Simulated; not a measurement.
Reactions of H5N2PSi, SMILES `N[SiH]1NP1`.

Calculated with an electronic-structure code (gas phase, PBE0-D4/def2-TZVP geometries, no zero-point term in ΔE). CCSD(T)/CBS adds triple-zeta CCSD(T) − MP2 to the extrapolated MP2 energy (def2 sets, frozen cores). This one scheme is used for every species, atoms too. No spin–orbit coupling; open shells (•) take unrestricted orbitals. Spin–orbit coupling would lower the free atoms: a little for Si. Each species was taken in one conformer, which may not be the lowest.

Q: Order these by ΔE at CCSD(T)/CBS, lowest first. (Estimate.)
A. `N[SiH]1NP1` → 5 H• + 2 N• + P• + Si•
B. `N[SiH]1NP1` + `C1CCCC1` → `N1[SiH2]P1` + `NC1CCCC1`
C. `N[SiH]1NP1` + H₂O → `O[SiH]1NP1` + NH₃
D. `N[SiH]1NP1` + CH₄ → `C[SiH]1NP1` + NH₃
E. `N[SiH]1NP1` + H₂ → `N1[SiH2]P1` + NH₃

A: C (-40.7 kJ/mol), E (+44.9 kJ/mol), D (+61.3 kJ/mol), B (+129.5 kJ/mol), A (+2905.8 kJ/mol).

Largest T1 diagnostic: 0.015, for `N1[SiH2]P1`.

Wall-clock times of runs on species here: PBE0-D4/def2-TZVP vibrational analysis (9 runs), 0.15 s to 4.8 min each. They ran on 2 to 4 threads of various AMD EPYC and Arm Neoverse processors (where recorded). Some shared hosts; development build.
